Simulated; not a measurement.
Results of a calculation; reference values are marked as such.
Removal energies from the einsteinium ion Es12+, [Hg] 5f7, by Delta-SCF beside the eigenvalue of the level emptied. Code: a radial shooting solver on a logarithmic mesh with Libxc functionals. Model: non-relativistic Kohn-Sham, PBE, spin-polarised, spherical densities, point nucleus. Open shells are filled with parallel spins first.

| removed from | final configuration | Delta-SCF (eV) | -eigenvalue (eV) |
|---|---|---|---|
| 6s | [Xe] 4f14 5d10 5f7 6s1 | 211.77 | 203.74 |
| 5f | [Hg] 5f6 | 215.97 | 204.16 |
| 5d | [Xe] 4f14 5d9 5f7 6s2 | 341.44 | 328.36 |
| 5p | [Kr] 4d10 4f14 5s2 5p5 5d10 5f7 6s2 | 448.85 | 435.12 |

Timing: 5 timed runs behind this needed 0.31 to 0.32 s of wall time each (median 0.31 s), on one thread (processor not recorded).
